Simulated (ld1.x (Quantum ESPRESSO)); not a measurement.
Cutoff test, Md (Z = 101), RRKJ

ld1.x (Quantum ESPRESSO) 7.5 input, shortened:

```
&input
   title='Md', zed=101., rel=0, dft='PBE', iswitch=3,
   config='[Rn] 5f13 6d0 7s2 7p0'
 /
 &inputp
   pseudotype=2, tm=.false., lloc=-1, rcloc=2.25,
   nlcc=.false.
 /
4
6S  1  0   2.00   0.00  2.30  2.30  0.0
6P  2  1   6.00   0.00  2.80  2.80  0.0
6D  3  2   0.00   0.00  2.40  2.40  0.0
5F  4  3  13.00   0.00  1.15  1.15  0.0
 &test
   configts(1)='5f13 6s2 6p6 6d0 7s2 7p0'
 /
```

Occupied shells without a wave of their own: 7s. They enter only through the test configuration that unscreens the potential.

The pseudo-atom Hamiltonian at the reference potential is diagonalised in spherical Bessel functions j_l(qr) that vanish at 20 bohr, with q² up to the cutoff. All-electron valence levels (Ry): 6s -2.9269, 7s -0.2472, 6p -1.7120, 7p -0.0987, 6d -0.1590, 5f -1.0955.

Problem. How do the lowest levels (Ry) of each channel move with the cutoff, and are there ghosts?

Solution.

```csv
cutoff (Ry),s #1,s #2,p #1,p #2,p #3,d #1,f #1,Σ f·Δε (mRy)
8,-2.8235,-0.2419,-1.6784,-0.0962,0.0435,-0.1392,0.0862,15786.9
18,-2.9250,-0.2493,-1.7120,-0.0999,0.0421,-0.1582,0.0861,15366.8
30,-2.9268,-0.2494,-1.7120,-0.1000,0.0421,-0.1590,0.0861,15362.9
50,-2.9269,-0.2495,-1.7120,-0.1000,0.0421,-0.1590,0.0861,15361.9
70,-2.9269,-0.2495,-1.7120,-0.1000,0.0421,-0.1590,0.0216,14524.4
110,-2.9269,-0.2495,-1.7120,-0.1000,0.0421,-0.1590,-1.0202,980.6
160,-2.9269,-0.2495,-1.7120,-0.1000,0.0421,-0.1590,-1.0954,2.3
260,-2.9269,-0.2495,-1.7120,-0.1000,0.0421,-0.1590,-1.0956,0.3
400,-2.9269,-0.2495,-1.7120,-0.1000,0.0421,-0.1591,-1.0956,0.0
```

Result: no extra level below or beside the all-electron valence levels (s, p, d, f tested); 10 mRy is reached at 160 Ry and 1 mRy at 200 Ry.

Timing: the calculation behind this took 3.8 s of wall time on one thread (processor not recorded).
